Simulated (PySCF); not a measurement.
gold atom (Au), doublet (core potentials on Au).

The PySCF input:
```python
from pyscf import gto, scf, dft

mol = gto.M(
    atom='''
Au    0.00000000    0.00000000    0.00000000
''',
    basis='def2-svp',
    ecp={'Au': 'def2-svp'},
    spin=1,
    verbose=4,
)

mf = dft.UKS(mol)
mf.xc = 'pbe0'
mf.kernel()
```

### Question
What does this run give for the <S^2>, total energy?

### Answer

The <S^2> is 0.751 and the total energy is -135.6968 Eh.

These values belong to the state on which the SCF converged, which isn't shown to be the lowest.
